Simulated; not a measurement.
Reaction (ligand exchange at the Si–C bond): `FC([SiH3])O[SiH3]` + `C[NH][AlH][OH]` → `C[NH][AlH][O][SiH3]` + `FCO[SiH3]`

Program: an electronic-structure code. Geometries: PBE0-D4/def2-TZVP. ΔE: electronic, gas phase. CCSD(T)/CBS is the MP2 limit (def2-TZVPP, def2-QZVPP) plus CCSD(T) − MP2 in def2-TZVPP, frozen cores. Functionals use def2-TZVPP. One conformer a species, not always the lowest.

| level | ΔE (kJ/mol) |
| --- | --- |
| ωB97M-V | -140.2 |
| B2PLYP | -147.0 |
| SCS-MP2/def2-TZVPP | -152.6 |
| CCSD(T)/def2-TZVPP | -145.3 |

Task: What does CCSD(T)/CBS give? (An estimate is asked.)

Result: The calculation gave: -143.3 kJ/mol. The listed levels differ from it by 3.1, -3.7, -9.3, -2.0 kJ/mol.

Largest T1 diagnostic among the species: 0.012.

In def2-TZVPP, CCSD(T) changes the Hartree–Fock value by +26.9 kJ/mol (the triples alone add +4.1 kJ/mol) and MP2 changes it by +23.2 kJ/mol. From PBE to PBE0 (25 % exact exchange), in def2-TZVPP and without D4, ΔE moves by −10.9 kJ/mol.

CCSD(T)/CBS has its own doubt, a few kJ/mol and more with outer-core shells, so smaller differences from it don't rank the levels.

Wall times of runs on species here (9 to 13 atoms): PBE0-D4/def2-TZVPP single point (4 runs), 2.9 to 4.2 s each; CCSD(T)/def2-TZVPP single point (4 runs), 88 s to 4.2 min each. They ran on 2 to 4 threads of Arm Neoverse V1 or Arm Neoverse V2. The hosts were shared, and the program was a development build.
